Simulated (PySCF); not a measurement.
Atom-mapped SMILES (the numbers label the heavy atoms): `[F:1][c:2]1[cH:3][cH:4][cH:5][cH:6][c:7]1[Cl:8]`. Hydrogens are named by the atom that carries them.

Non-relativistic, in vacuum, a single conformation. Shielding tensors at PBE0/pcSseg-1 (GIAO); geometry: GFN2-xTB; PySCF 2.14.0 with density-fitted response routines.

Chemical shifts δ = σref − σ; 13C (186.93 ppm), 1H (31.72 ppm) against TMS; 19F (170.95 ppm) against CFCl3; HCl for 35Cl (949.78 ppm), all at this level.

```csv
atoms,nucleus,count,Hirshfeld charge,δ (ppm)
H(C3),1H,1,0.06,7.44
C3,13C,1,-0.06,?
Cl8,35Cl,1,-0.03,192
C7,13C,1,0.00,?
C2,13C,1,0.08,168.8
C4,13C,1,-0.04,133.4
F1,19F,1,-0.08,-116.3
H(C4),1H,1,0.06,?
H(C6),1H,1,0.06,7.70
H(C5),1H,1,0.06,7.36
C6,13C,1,-0.05,137.5
C5,13C,1,-0.05,?
```

Estimate the values marked ?.

Answers


- C7: 133.2 ppm, aromatic carbon bearing chlorine
- C5: 129.6 ppm, aromatic CH; the aromatic region
- C3: 122.8 ppm, aromatic CH
- H(C4): 7.48 ppm, hydrogen on an aromatic CH; it sits in the deshielding region of the aromatic ring current

Carbons that carry Cl, above all several Cl atoms, come out too deshielded, partly because spin–orbit coupling is missing. Shifts are as computed. Against solution values, carbons near 30 ppm lie about +3 ppm off and those near 130 ppm about +5 ppm; carbons on Cl a further +6 ppm. Of 1211 compounds with measured shifts, 218 miss one by over three times the rms of a fit or turn the order of signals round; such compounds aren't used in these exercises. Unscaled 19F shifts against computed CFCl3 carry errors that often reach 10 to 50 ppm.

Timing: the PBE0/pcSseg-1 NMR shielding run behind this (12 atoms in its input) took 21 s (wall time) on one thread (processor not recorded).
